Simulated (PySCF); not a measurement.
One of the candidates below gave these computed data.

All candidates are C11H12.

* 1H NMR: chemical shifts (computed TMS as zero) by class: 7.80 (1 H), 7.50 (1 H), 7.23 (1 H), 7.02 (1 H), 6.17 (1 H), 5.62 (1 H), 3.63 (1 H), 3.42 (1 H), 2.64 (1 H), 1.39 (3 H) ppm [GIAO PBE0/pcSseg-1]
* Rotational structure: rotational constants A, B, C: 1.496, 1.113, 0.669 GHz [GFN2-xTB]
* Dipole: 0.62 D [PBE0/pcSseg-1]
* 13C NMR: chemical shifts (computed TMS as zero) by class: 154.5 (1 C), 149.3 (1 C), 140.2 (1 C), 136.3 (1 C), 133.0 (1 C), 127.7 (1 C), 126.4 (1 C), 119.5 (1 C), 39.6 (1 C), 38.0 (1 C), 22.4 (1 C) ppm [GIAO PBE0/pcSseg-1]

Electronic properties: PySCF, gas phase, density fitting. Levels stand in brackets. Isolated species at its GFN2-xTB geometry (one conformer only). NMR classes are plain means over equivalent atoms (diastereotopic ones count apart unless rotation or inversion swaps them), as if these changed places fast.

Problem. Which candidate is it?
A. `C=CC#C/C=C\C#CC(C)C`
B. `C=C[C@@H]1CCc2ccccc21`
C. `C=C/C=C/Cc1ccccc1`
D. `C=Cc1cccc2c1[C@@H](C)C2`
E. `CC#CCc1ccccc1C`

Solution. D. It is `C=Cc1cccc2c1[C@@H](C)C2`. Numbering: `[CH2:1]=[CH:2][c:3]1[cH:4][cH:5][cH:6][c:7]2[c:8]1[C@@H:9]([CH3:10])[CH2:11]2`. Its formula, C11H12, gives 6 degrees of unsaturation: 2 rings and 4 π bonds in the structure found (Kekulé form). 11 carbons fall into 11 classes; from least to most shielded: substituted aromatic carbon [C8] (154.5 ppm), substituted aromatic carbon [C7] (149.3 ppm), alkene CH carbon [C2] (140.2 ppm), substituted aromatic carbon [C3] (136.3 ppm), aromatic CH carbon [C5] (133.0 ppm), aromatic CH carbon [C6] (127.7 ppm), aromatic CH carbon [C4] (126.4 ppm), terminal =CH2 carbon [C1] (119.5 ppm), benzylic-type carbon [C9] (39.6 ppm), benzylic-type carbon [C11] (38.0 ppm), methyl carbon [C10] (22.4 ppm). Hydrogen classes from least to most shielded: 1 H on an aromatic CH carbon, C4 (7.80 ppm), 1 H on an aromatic CH carbon, C5 (7.50 ppm), 1 H on an aromatic CH carbon, C6 (7.23 ppm), 1 H on an alkene CH carbon, C2 (7.02 ppm), 1 H on a terminal =CH2 carbon, C1 (6.17 ppm), 1 H on a terminal =CH2 carbon, C1 (5.62 ppm), 1 H on a benzylic-type carbon, C9 (3.63 ppm), 1 H on a benzylic-type carbon, C11 (3.42 ppm), 1 H on a benzylic-type carbon, C11 (2.64 ppm), 3 H on a methyl carbon, C10 (1.39 ppm, a mean of values up to 0.7 ppm apart in this geometry). The optimised geometry has point group C1 and is an asymmetric top.

The others, at the same levels:
- `C=C[C@@H]1CCc2ccccc21` fails: its computed 13C shifts are 151.7 (1 C), 151.6 (1 C), 149.8 (1 C), 132.3 (1 C), 131.8 (1 C), 130.2 (1 C), 129.8 (1 C), 122.2 (1 C), 55.9 (1 C), 37.9 (1 C), 35.9 (1 C) ppm, 1H shifts are 7.56 (1 H), 7.50 (1 H), 7.49 (1 H), 7.48 (1 H), 6.04 (1 H), 5.56 (1 H), 5.44 (1 H), 3.81 (1 H), 3.12 (1 H), 2.96 (1 H), 2.28 (1 H), 1.84 (1 H) ppm and rotational constant A is 1.999 GHz (against 1.496 GHz).
- `C=C/C=C/Cc1ccccc1` fails: it has 9 carbon classes against 11; its computed 13C shifts are 146.4 (1 C), 145.7 (1 C), 145.7 (1 C), 136.9 (1 C), 134.4 (2 C), 134.4 (2 C), 131.6 (1 C), 122.8 (1 C), 46.5 (1 C) ppm, 1H shifts are 7.62 (2 H), 7.49 (2 H), 7.49 (1 H), 6.48 (1 H), 6.37 (1 H), 5.87 (1 H), 5.46 (1 H), 5.31 (1 H), 3.43 (2 H) ppm and rotational constant A is 2.857 GHz (against 1.496 GHz).
- `CC#CCc1ccccc1C` fails: its computed 13C shifts are 142.8 (1 C), 142.6 (1 C), 135.7 (1 C), 134.4 (1 C), 132.6 (1 C), 131.6 (1 C), 84.0 (1 C), 83.7 (1 C), 27.9 (1 C), 22.2 (1 C), 4.7 (1 C) ppm, 1H shifts are 7.48 (1 H), 7.46 (1 H), 7.43 (1 H), 7.39 (1 H), 3.47 (2 H), 2.66 (3 H), 1.92 (3 H) ppm and rotational constant A is 1.985 GHz (against 1.496 GHz).
- `C=CC#C/C=C\C#CC(C)C` fails: it has 10 carbon classes against 11; its computed 13C shifts are 136.2 (1 C), 129.1 (1 C), 126.4 (1 C), 125.8 (1 C), 119.0 (1 C), 108.2 (1 C), 99.9 (1 C), 86.5 (1 C), 25.7 (2 C), 25.0 (1 C) ppm, 1H shifts are 6.32 (1 H), 6.21 (1 H), 6.12 (1 H), 6.05 (1 H), 5.83 (1 H), 2.86 (1 H), 1.37 (6 H) ppm and rotational constant A is 1.236 GHz (against 1.496 GHz).

Each candidate is one conformer, not necessarily the lowest. Dipoles, sizes and rotational constants follow the conformer. The torsions of the flexible species, by atom-mapped SMILES:
- `[CH2:1]=[CH:2][c:3]1[cH:4][cH:5][cH:6][c:7]2[c:8]1[C@@H:9]([CH3:10])[CH2:11]2`: C1–C2–C3–C4 16°
- `[CH2:1]=[CH:2]/[CH:3]=[CH:4]/[CH2:5][c:6]1[cH:7][cH:8][cH:9][cH:10][cH:11]1`: C1–C2–C3–C4 179°, C3–C4–C5–C6 -120°, C4–C5–C6–C7 -96°
- `[CH3:1][C:2]#[C:3][CH2:4][c:5]1[cH:6][cH:7][cH:8][cH:9][c:10]1[CH3:11]`: C3–C4–C5–C6 -106°

The conformers of `C=C[C@@H]1CCc2ccccc21` aren't listed.

Timing: 5 timed runs behind this (PBE0/pcSseg-1 NMR shielding; inputs of 23 atoms) took 42 to 77 s of wall time each (median 59 s), on one thread of Arm Neoverse V1 (where recorded). Some hosts were shared with other jobs, which can slow a run.
